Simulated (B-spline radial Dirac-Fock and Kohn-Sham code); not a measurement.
**X-ray scattering factor of Bi⁵⁺**

System: bismuth as Bi⁵⁺, [Xe] 4f14 5d10, inside a Watson sphere of charge -5 and radius 2 Å (a model of the Madelung potential; inside it an electron's potential energy is raised by 36.0 eV).

The computed values come from a B-spline atomic structure program: relativistic Hartree-Fock (Dirac-Fock) wave functions, averaged over the configuration. f₀ is the Fourier transform of the spherical electron density, S the Waller-Hartree incoherent function, and s = sin θ/λ.

```
s (Å⁻¹)      f₀       S
      0  78.000   0.000
   0.05  77.434   0.540
    0.1  75.801   2.021
   0.15  73.273   4.110
    0.2  70.096   6.448
   0.25  66.536   8.792
    0.3  62.838  11.045
   0.35  59.194  13.211
    0.4  55.736  15.325
   0.45  52.535  17.409
    0.5  49.618  19.463
    0.6  44.588  23.406
    0.7  40.422  26.991
    0.8  36.856  30.129
    0.9  33.696  32.843
      1  30.837  35.220
    1.1  28.239  37.357
    1.2  25.896  39.328
    1.4  21.989  42.924
    1.6  19.083  46.169
    1.8  17.005  49.127
      2  15.504  51.812
    2.5  12.899  57.268
      3  10.690  61.103
    3.5   8.701  63.861
      4   7.141  65.978
      5   5.350  69.080
      6   4.504  71.228
```

f₀ starts at the number of electrons, 78, and has fallen to half at s ≈ 0.74 Å⁻¹. The sum of ⟨r²⟩ over the electrons is 30.99 bohr².
